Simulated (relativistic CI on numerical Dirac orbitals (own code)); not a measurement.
# Line list: Electric-dipole lines, Bk⁵⁶⁺

These numbers are calculated, not measured: Dirac-Coulomb-Breit CI, orbitals from a KLI potential per configuration, a model potential for QED, unscaled Slater integrals (own radial code, finite nucleus).

CI space (outside the closed core [Ar] 3d10): 4s2 4p6 4d5, 4s2 4p6 4d4 4f, 4s2 4p5 4d6, 4s 4p6 4d5 4f, 4p6 4d7, 4p5 4d8, 4s2 4p6 4d3 5s2, 4s2 4p6 4d2 4f 5s2, 4s 4p6 4d3 4f 5s2. Double excitations out of closed p, d and f shells are left out; levels of such configurations are missing from the list, as are those of other unlisted configurations, and high levels can miss mixing partners.

```csv
λ vac (nm),Lower,Upper,A (s⁻¹),log gf,S velocity/length
2.9259,4s2 4p6 4d5 2D_5/2 [1],4s2 4p5 4d6 2D°_5/2 [122],1.13e+12,-0.06,0.72
2.9360,4s2 4p6 4d5 2D_5/2 [1],4s2 4p5 4d6 4D°_5/2 [120],4.34e+12,0.53,0.71
2.9440,4s2 4p6 4d5 2D_5/2 [1],4s2 4p5 4d6 4D°_5/2 [117],3.56e+12,0.44,0.71
2.9466,4s2 4p6 4d5 2D_5/2 [1],4s2 4p6 4d4 4f 2D°_3/2 [116],5.46e+12,0.45,0.72
2.9490,4s2 4p6 4d5 2D_5/2 [1],4s2 4p6 4d4 4f 2D°_3/2 [114],1.81e+12,-0.03,0.72
2.9710,4s2 4p6 4d5 2D_5/2 [1],4s2 4p6 4d4 4f 2F°_7/2 [107],6.13e+12,0.81,0.74
3.0065,4s2 4p6 4d5 2D_5/2 [1],4s2 4p5 4d6 4D°_7/2 [100],5.46e+11,-0.23,0.72
3.1994,4s2 4p6 4d5 6S_5/2 [2],4s2 4p6 4d4 4f 4D°_7/2 [162],1.10e+12,0.13,0.70
3.2583,4s2 4p6 4d5 4G_7/2 [3],4s2 4p6 4d4 4f 4D°_7/2 [162],5.12e+11,-0.19,0.66
3.5437,4s2 4p6 4d5 2G_9/2 [6],4s2 4p5 4d6 4F°_7/2 [126],5.59e+11,-0.07,0.67
3.5468,4s2 4p6 4d5 2H_11/2 [5],4s2 4p5 4d6 2G°_9/2 [124],6.82e+11,0.11,0.66
3.5771,4s2 4p6 4d5 2H_11/2 [5],4s2 4p5 4d6 2H°_11/2 [119],4.63e+11,0.03,0.69
3.6019,4s2 4p6 4d5 2G_9/2 [6],4s2 4p5 4d6 2G°_9/2 [121],4.96e+11,-0.02,0.68
3.6075,4s2 4p6 4d5 6S_5/2 [2],4s2 4p5 4d6 6P°_5/2 [95],4.38e+11,-0.29,0.70
3.6141,4s2 4p6 4d5 4G_7/2 [3],4s2 4p5 4d6 4F°_7/2 [106],4.79e+11,-0.12,0.68
3.6217,4s2 4p6 4d5 2D_5/2 [1],4s2 4p5 4d6 2D°_5/2 [46],4.58e+11,-0.27,0.69
3.6483,4s2 4p6 4d5 6S_5/2 [2],4s2 4p5 4d6 4D°_7/2 [93],3.55e+11,-0.25,0.69
3.6703,4s2 4p6 4d5 4G_7/2 [3],4s2 4p5 4d6 2G°_9/2 [97],3.48e+11,-0.15,0.71
3.6829,4s2 4p6 4d5 2G_9/2 [6],4s2 4p6 4d4 4f 2H°_11/2 [103],4.85e+11,0.07,0.71
3.6836,4s2 4p6 4d5 2H_11/2 [5],4s2 4p5 4d6 2I°_13/2 [98],4.66e+11,0.12,0.71
```

Terms are leading LS components. Brackets give the number of a level in order of energy, since labels repeat. The list gives strong lines, with weight on those to low levels, among the lowest 200 of 1946 levels, so that lines to higher ones, which can be the strongest, are missing. Levels whose partners in the same complex of configurations lie outside the list can be far off, and so can their lines. Rates are taken at the computed energies, electric ones in the length gauge. A velocity-to-length ratio far from 1 marks an uncertain rate.

At this charge energies of transitions that change n are usually good to better than 1 %, and those within a shell (Δn = 0) to a few per cent.

LS names give the leading component of a level, which can be under half, so a name can repeat, a term be missing and a line seem to break the LS rules.

Timing: the calculation behind this took 0.83 s on one thread of Intel Xeon 6975P-C (Granite Rapids). The host was shared with other jobs, which can slow a run.
